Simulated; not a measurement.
Calculated with an electronic-structure code (gas phase, PBE0-D4/def2-TZVP geometries, no zero-point term in ΔE). CCSD(T)/CBS is the MP2 limit (def2-TZVPP, def2-QZVPP) plus CCSD(T) − MP2 in def2-TZVPP, frozen cores. Functionals use def2-TZVPP. For Br, Ga outer-core shells are correlated without core-valence functions, which leaves a few kJ/mol of doubt a bond. Scalar relativity is left out up to krypton. One conformer a species, not always the lowest.

`C[O][GaH][Br]` + `[AlH2][SiH]([SiH3])Cl` → `C[Si]([AlH2])([SiH3])Cl` + `[OH][GaH][Br]`  (formal exchange of groups at a C–O bond)

```csv
level,ΔE (kJ/mol),difference from CCSD(T)/CBS
PBE-D4,-100.4,1.9
r2SCAN-D4,-102.1,0.2
PBE0-D4,-101.8,0.5
ωB97X-V,-96.5,5.8
PBE,-97.9,4.4
r2SCAN,-101.2,1.1
PBE0,-99.5,2.8
HF/def2-TZVPP,-84.9,17.4
CCSD/def2-TZVPP,-97.4,4.9
CCSD(T)/def2-TZVPP,-99.1,3.2
HF/def2-QZVPP,-84.4,17.9
MP2/def2-QZVPP,-109.7,-7.4
SCS-MP2/def2-QZVPP,-101.6,0.7
HF/CBS(def2),-84.3,18.0
MP2/CBS(def2),-111.2,-8.9
CCSD/CBS(def2),-100.6,1.7
CCSD(T)/CBS,-102.3,0
```

Largest T1 diagnostic among the species: 0.012.

The D4 term adds −3.9 kJ/mol with B3LYP and −2.3 kJ/mol with PBE0; it sums over pairs of atoms, weighted by their polarisabilities, and B3LYP, whose exchange is more repulsive, gets the larger term. In def2-TZVPP, CCSD(T) changes the Hartree–Fock value by −14.2 kJ/mol (the triples alone add −1.7 kJ/mol) and MP2 changes it by −23.1 kJ/mol.

CCSD(T)/CBS has its own doubt, a few kJ/mol and more with outer-core shells, so smaller differences from it don't rank the levels.

B3LYP here is the variant with VWN-RPA as its local correlation; programs differ in this.

Wall-clock times of runs on species here (5 to 13 atoms): PBE-D4/def2-TZVPP single point (4 runs), 2 to 4.7 s each; r2SCAN-D4/def2-TZVPP single point (4 runs), 4.3 to 9.5 s each; PBE0-D4/def2-TZVP relaxation (4 runs), 41 s to 5.1 min each; CCSD(T)/def2-TZVPP single point (4 runs), 54 s to 15 min each. They ran on 2 to 4 threads of Arm Neoverse V1 or Arm Neoverse V2 (where recorded). Some hosts were shared with other jobs. The program was a development build.
